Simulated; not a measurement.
Reactions of C₂H₈OSi₂ (`C=C([SiH3])[SiH2]O`).

Computed with an electronic-structure code on PBE0-D4/def2-TZVP structures; ΔE is electronic, products minus reactants. CCSD(T)/CBS is the MP2 limit (def2-TZVPP, def2-QZVPP) plus CCSD(T) − MP2 in def2-TZVPP, frozen cores. This one scheme is used for every species. For Br, Ge outer-core shells are correlated without core-valence functions, which leaves a few kJ/mol of doubt a bond. Scalar relativity is left out up to krypton. Each species was taken in one conformer, which may not be the lowest.

(1) Order these by ΔE at CCSD(T)/CBS, lowest first. (Best estimate.)
A. `C=C([SiH3])[SiH2]O` → `OC1C[SiH2][SiH2]1`
B. `C=C([SiH3])[SiH2]O` + `BO` → `BOC(=C)[SiH3]` + `O[SiH3]`
C. `C=C([SiH3])[SiH2]O` + `[OH][GeH2][OH]` → `O[SiH2][O][GeH2][OH]` + `C=C[SiH3]`
D. `C=C([SiH3])[SiH2]O` + `FC(F)([SiH3])Cl` → `C=C([SiH3])[SiH2][SiH3]` + `OC(F)(F)Cl`
E. `C=C([SiH3])[SiH2]O` + `CC(O)=S` → `CC(=S)O[SiH2]O` + `C=C[SiH3]`
F. `C=C([SiH3])[SiH2]O` + `O[Si]Br` → `[SiH3]O[Si]Br` + `C=C[SiH2]O`
G. `C=C([SiH3])[SiH2]O` + `N=C[O][AlH2]` → `[AlH2][O]/C=N\[SiH3]` + `C=C[SiH2]O`
H. `C=C([SiH3])[SiH2]O` + `COB(N)O` → `COB(N)O[SiH3]` + `C=C[SiH2]O`

Largest T1 diagnostic: 0.017, for `CC(O)=S`.

Results:

(1) C (-121.1 kJ/mol), F (-93.5 kJ/mol), H (-83.8 kJ/mol), E (-67.4 kJ/mol), G (-39.2 kJ/mol), B (+83.7 kJ/mol), D (+100.1 kJ/mol), A (+158.4 kJ/mol).

Wall-clock times of runs on species here (4 to 15 atoms): PBE0-D4/def2-TZVPP single point (20 runs), 0.65 to 9.6 s each on 2 to 4 threads, plus one NVIDIA H100 GPU for 3 of the runs; PBE0-D4/def2-TZVP vibrational analysis (12 runs), 13 s to 5.2 min each on 2 to 4 threads. They ran on various AMD EPYC and Arm Neoverse processors (where recorded). Some hosts and some GPUs were shared with other jobs. The program was a development build.
